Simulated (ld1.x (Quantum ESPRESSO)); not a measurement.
## Logarithmic derivatives: In, TM

* Element: indium
* Generator: ld1.x (Quantum ESPRESSO) 7.5
* Type: norm-conserving Troullier–Martins (Kleinman–Bylander form)
* Functional: LDA (PZ)
* Relativity: fully relativistic
* Frozen core: [Ar] 3d10
* Valence charge: 21
* Reference configuration: 4s2 4p6 4d10 5s2 5p1
* Partial waves: 4p (bound): rc 0.85 bohr; 4d (bound): rc 1.70 bohr; 4s (bound): rc 1.00 bohr
* Local potential: the s channel
* Core correction: a·sin(br)/r model core inside 0.85 bohr

Open shells are filled in proportion to 2j + 1 (rel_dist='average').

Occupied shells without a wave of their own: 5p, 5s. They enter only through the test configuration that unscreens the potential, and ld1.x also counts them in the model core charge.

The phase is arctan(r·u′/u) with u = r·R(r), unwrapped; energies in Ry, scanned from -11 to 5 Ry. A pole is an energy at which the radial function vanishes at the test radius. The pseudo phase is shifted by a multiple of π to meet the all-electron one at the reference energy, and phase errors are pseudo minus all-electron; the curves can meet again beyond the range given. Levels narrower than the energy grid can be missing from the lists of poles.

Problem. For each channel, where are the poles, and over which energies does the pseudopotential scatter like the atom?

Solution.

```
channel  radius (bohr)  reference energy (Ry)  poles, all-electron  poles, pseudo  unbroken range about the reference energy with phases within 0.05 rad  phase error 1 Ry above the reference energy (rad)
      s           1.85                  -8.77                -8.64          -8.64                                                             below -0.8                                             -0.000
   p1/2           1.85                  -6.07                -5.85          -5.85                                                              below 0.9                                             -0.000
   p3/2           1.85                  -5.58                -5.30          -5.30                                                              below 0.7                                             -0.001
   d3/2           1.85                  -1.41                -0.62          -0.62                                                              below 4.6                                             +0.000
   d5/2           1.85                  -1.35                -0.53          -0.53                                                        the whole range                                             +0.000
```

A Bessel basis up to 400 Ry misses an occupied level by 0.16 Ry, so cutoffs and ghosts were not judged. The potential misses its own reference levels by up to 0.3 eV. ld1.x takes every shell without a wave as core, so the model core holds the 5p, 5s electrons as well and exchange and correlation see them twice. This cancels in the reference configuration, but the file is broken for other ones, and its errors say nothing about a proper core correction.

Phases in the s channel:

```tsv
E (Ry)	all-electron	pseudo
-11.00	1.372	1.372
-10.76	1.367	1.367
-10.52	1.360	1.360
-10.28	1.353	1.352
-10.04	1.342	1.342
-9.80	1.328	1.328
-9.56	1.305	1.305
-9.32	1.260	1.260
-9.08	1.112	1.111
-8.84	-1.006	-1.007
-8.60	-1.602	-1.602
-8.36	-1.682	-1.682
-8.12	-1.715	-1.715
-7.88	-1.734	-1.734
-7.64	-1.748	-1.748
-7.40	-1.759	-1.759
-7.16	-1.768	-1.768
-6.92	-1.776	-1.776
-6.68	-1.784	-1.784
-6.44	-1.792	-1.792
-6.20	-1.799	-1.800
-5.96	-1.807	-1.808
-5.72	-1.815	-1.816
-5.48	-1.823	-1.824
-5.24	-1.832	-1.833
-5.00	-1.841	-1.842
-4.76	-1.851	-1.853
-4.52	-1.862	-1.863
-4.28	-1.873	-1.875
-4.04	-1.886	-1.888
-3.80	-1.900	-1.902
-3.56	-1.915	-1.918
-3.32	-1.932	-1.936
-3.08	-1.951	-1.956
-2.84	-1.973	-1.978
-2.60	-1.998	-2.004
-2.36	-2.027	-2.035
-2.12	-2.061	-2.070
-1.88	-2.100	-2.113
-1.64	-2.148	-2.165
-1.40	-2.207	-2.228
-1.16	-2.279	-2.308
-0.92	-2.370	-2.410
-0.68	-2.486	-2.542
-0.44	-2.634	-2.710
-0.20	-2.820	-2.921
0.04	-3.044	-3.168
0.28	-3.291	-3.426
0.52	-3.534	-3.664
0.76	-3.748	-3.864
1.00	-3.923	-4.021
1.24	-4.061	-4.143
1.48	-4.170	-4.239
1.72	-4.255	-4.314
1.96	-4.323	-4.374
2.20	-4.378	-4.424
2.44	-4.424	-4.465
2.68	-4.463	-4.499
2.92	-4.495	-4.529
3.16	-4.523	-4.555
3.40	-4.548	-4.577
3.64	-4.569	-4.598
3.88	-4.588	-4.616
4.12	-4.606	-4.632
4.36	-4.621	-4.647
4.60	-4.635	-4.661
4.84	-4.648	-4.673
```

Time and hardware: the run behind this took 2.4 s of wall time on one thread (processor not recorded).
